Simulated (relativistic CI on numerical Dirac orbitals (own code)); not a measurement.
## Fl⁵⁶⁺: computed level list

These numbers are calculated, not measured: Dirac-Coulomb-Breit CI, separate exchange-only KLI orbitals for each configuration, model QED, unscaled Slater integrals (own radial code, finite nucleus).

CI space (outside the closed core [Ar] 3d10): 4s²4p⁶4d¹⁰4f¹², 4s²4p⁶4d⁹4f¹³, 4s²4p⁶4d¹⁰4f¹¹5s, 4s²4p⁶4d⁸4f¹⁴, 4s²4p⁶4d¹⁰4f¹⁰5s², 4s²4p⁵4d¹⁰4f¹³, 4s²4p⁶4d¹⁰4f¹¹5p, 4s²4p⁶4d¹⁰4f¹⁰5s5p, 4s²4p⁶4d⁹4f¹²5s, 4s²4p⁶4d⁹4f¹¹5s², 4s²4p⁶4d¹⁰4f¹¹5d, 4s²4p⁴4d¹⁰4f¹⁴, 4s²4p⁶4d⁸4f¹³5s, 4s²4p⁶4d¹⁰4f¹⁰5s5d, 4s²4p⁶4d¹⁰4f¹⁰5p², 4s4p⁶4d¹⁰4f¹³, 4s²4p⁶4d⁹4f¹²5p, 4s²4p⁶4d¹⁰4f¹¹5f, 4s²4p⁵4d⁹4f¹⁴, 4s²4p⁶4d¹⁰4f¹¹6s, 4s²4p⁶4d¹⁰4f¹¹5g, 4s²4p⁶4d⁸4f¹³5d, 4s²4p⁵4d¹⁰4f¹¹5s², 4s²4p⁵4d¹⁰4f¹²5s, 4p⁶4d¹⁰4f¹⁴, 4s²4p⁶4d¹⁰4f¹¹6d, 4s4p⁶4d⁹4f¹⁴, 4s²4p⁶4d¹⁰4f¹¹7s, 4s²4p⁴4d¹⁰4f¹³5s, 4s²4p⁴4d¹⁰4f¹³5p, 4s4p⁵4d¹⁰4f¹⁴, 4p⁶4d¹⁰4f¹³5s. Levels of other configurations are missing.

```csv
No.,Configuration,Term,J,E (Ry),%,Lifetime (s)
41,4f¹¹(2D°)5s,¹D°,2,38.4391,40,8.99e-09
42,4f¹¹(2P°)5s,³P°,0,38.4562,75,1.11e-08
43,4f¹¹(2P°)5s,³P°,1,38.5353,45,1.15e-08
44,4f¹¹(2I°)5s,³I°,7,38.5607,72,2.29e-08
45,4f¹¹(2I°)5s,³I°,6,38.5632,57,1.73e-08
46,4f¹¹(2I°)5s,¹I°,6,38.6677,53,7.99e-09
47,4f¹¹(2I°)5s,³I°,5,38.6701,46,1.49e-08
48,4f¹¹(2L°)5s,³L°,9,38.6787,100,
49,4f¹¹(4D°)5s,⁵D°,2,38.7402,37,4.44e-08
50,4f¹¹(4D°)5s,⁵D°,4,38.7579,62,1.54e-07
51,4f¹¹(2L°)5s,¹L°,8,38.7727,53,
52,4f¹¹(2D°)5s,³D°,1,38.7799,64,1.38e-08
53,4f¹¹(4D°)5s,³D°,2,38.8405,35,4.73e-08
54,4f¹¹(2F°)5s,³F°,3,38.8579,22,7.78e-08
55,4s²4p⁶4d⁹4f¹³,³H°,6,38.9311,100,8.66e-13
56,4f¹¹(4D°)5s,³D°,3,38.9573,54,2.53e-08
57,4s²4p⁶4d⁹4f¹³,³F°,4,39.0915,62,3.77e-13
58,4f¹¹(2H°)5s,³H°,4,39.2580,55,1.12e-08
59,4f¹¹(2G°)5s,³G°,5,39.2683,39,2.91e-08
60,4f¹¹(2G°)5s,³G°,3,39.7159,76,3.28e-08
61,4f¹¹(2G°)5s,³G°,4,39.7485,40,4.13e-08
62,4s²4p⁶4d⁹4f¹³,¹D°,2,39.8725,57,2.78e-13
63,4s²4p⁶4d⁹4f¹³,³G°,5,40.4714,88,1.46e-13
64,4s²4p⁶4d⁹4f¹³,³D°,3,40.5289,52,1.87e-13
65,4f¹¹(2F°)5s,³F°,2,40.6269,91,2.93e-07
66,4f¹¹(4I°)5s,⁵I°,5,40.6612,58,3.39e-09
67,4f¹¹(4I°)5s,⁵I°,6,40.6775,40,3.10e-08
68,4f¹¹(2F°)5s,³F°,3,40.6979,54,5.55e-08
69,4f¹¹(4I°)5s,⁵I°,4,40.9496,40,5.68e-08
70,4f¹¹(4I°)5s,³I°,5,41.0040,39,5.33e-09
71,4s²4p⁶4d⁹4f¹³,¹P°,1,41.2444,51,2.27e-13
72,4f¹¹(4F°)5s,⁵F°,3,41.2621,30,2.60e-08
73,4f¹¹(4F°)5s,⁵F°,2,41.2673,41,3.45e-08
74,4f¹¹(4F°)5s,⁵F°,1,41.3783,36,6.42e-11
75,4f¹¹(2K°)5s,³K°,6,41.3884,61,3.81e-08
76,4f¹¹(2K°)5s,³K°,7,41.3976,38,2.73e-07
77,4f¹¹(2G°)5s,³G°,4,41.3994,38,2.85e-08
78,4f¹¹(4F°)5s,³F°,2,41.4027,35,4.71e-09
79,4f¹¹(2G°)5s,³G°,3,41.4230,46,4.20e-09
80,4f¹¹(2L°)5s,³L°,7,41.7066,71,7.02e-08
81,4f¹¹(2L°)5s,¹L°,8,41.7368,37,1.17e-06
82,4f¹¹(4D°)5s,⁵D°,0,41.7924,75,3.68e-07
83,4f¹¹(2F°)5s,³F°,4,41.7982,43,2.14e-08
84,4f¹¹(4D°)5s,⁵D°,2,41.8140,36,4.01e-08
85,4f¹¹(4D°)5s,⁵D°,1,41.8289,37,1.31e-09
```

Energies count from the lowest computed level; ° marks odd parity; lifetimes are radiative, by E1, M1, E2, M2 decay to levels of this space only; some are left blank where a channel outside the calculation adds to the decay or the decay crosses a small, uncertain gap. Percentages are summed over parent terms; the parents shown are those of the largest component, closed shells are left out there.

The mean weight of the leading LS term, summed over parents, in these 45 levels is 53 %, and that of the leading jj configuration (from the same eigenvectors) 98 %, so jj coupling describes them better and the LS labels are nominal.

At this charge energies of transitions that change n are usually good to better than 1 %, and those within a shell (Δn = 0) to a few per cent.

LS names give the leading component of a level, which can be under half, so a name can repeat, a term be missing and a line seem to break the LS rules.

Run time: the run behind this needed 14 s of wall time on one thread (processor not recorded).
